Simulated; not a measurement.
Th I, 90 electrons, occupied as [Rn] 6d2 7s2.

Calculated with a radial shooting solver on a logarithmic mesh with Libxc functionals: scalar-relativistic Kohn-Sham, PBE, spin-polarised, spherical densities, finite nucleus; open shells are filled with parallel spins first (spin-orbit coupling, left out, can overturn this in heavy ions); Fermi nuclear charge, rms radius 5.7848 fm; hard spherical wall at 4 bohr.

Energy parts (Ry):
part                        energy
total                  -52864.0341
kinetic                 61566.8776
electron-nucleus      -133354.4437
Hartree                 19831.5715
exchange-correlation     -908.0396

Orbitals (lengths in bohr, moments of r in powers of bohr; r(max) is where P^2 peaks):
| orbital | occ. | eigenvalue (Ry) | r(max) |
|---|---|---|---|
| 1s down | 1 | -8077.220 | 0.008453 |
| 1s up | 1 | -8077.220 | 0.008453 |
| 2s up | 1 | -1497.170 | 0.04996 |
| 2s down | 1 | -1497.166 | 0.04996 |
| 2p up | 3 | -1253.674 | 0.04243 |
| 2p down | 3 | -1253.671 | 0.04243 |
| 3s up | 1 | -374.5202 | 0.1412 |
| 3s down | 1 | -374.5187 | 0.1412 |
| 3p up | 3 | -306.4896 | 0.1434 |
| 3p down | 3 | -306.4880 | 0.1434 |
| 3d up | 5 | -245.2397 | 0.1171 |
| 3d down | 5 | -245.2371 | 0.1171 |
| 4s up | 1 | -93.42334 | 0.3150 |
| 4s down | 1 | -93.42033 | 0.3150 |
| 4p up | 3 | -71.16740 | 0.3356 |
| 4p down | 3 | -71.16458 | 0.3356 |
| 4d up | 5 | -48.01567 | 0.3390 |
| 4d down | 5 | -48.01227 | 0.3390 |
| 4f up | 7 | -23.22861 | 0.2963 |
| 4f down | 7 | -23.22489 | 0.2963 |
| 5s up | 1 | -19.83835 | 0.6602 |
| 5s down | 1 | -19.82727 | 0.6602 |
| 5p up | 3 | -13.06531 | 0.7330 |
| 5p down | 3 | -13.05524 | 0.7331 |
| 5d up | 5 | -5.75864 | 0.8352 |
| 5d down | 5 | -5.74983 | 0.8354 |
| 6s up | 1 | -2.56972 | 1.425 |
| 6s down | 1 | -2.52861 | 1.420 |
| 6p up | 3 | -0.98800 | 1.712 |
| 6p down | 3 | -0.91738 | 1.698 |
| 6d up | 2 | 0.63319 | 2.290 |
| 6d down | 0 | 0.72830 | 2.281 |
| 7s up | 1 | 1.02164 | 2.792 |
| 7s down | 1 | 1.10355 | 2.793 |
| 7p up | 0 | 2.00632 | 2.980 |
| 7p down | 0 | 2.07357 | 2.980 |
| 7d up | 0 | 3.66269 | 3.172 |
| 7d down | 0 | 3.72362 | 3.174 |

The highest occupied level is 7s down at 15.015 eV. The configuration is held as typed, so some empty levels lie below it. The spin density at the nucleus is -11.99 e/bohr^3 (1s -0.03, 2s -0.95, 3s 0.00, 4s 0.82, 5s -0.15, 6s -22.65, 7s 10.97). Spin moment in Bohr magnetons: 2. The electron density at the nucleus is 5.729e+06 e/bohr^3 (large components only). The density falls to 0.001 e/bohr^3 at r = 3.78 bohr.

Run time: the run behind this took 0.24 s of wall time on one thread (processor not recorded).
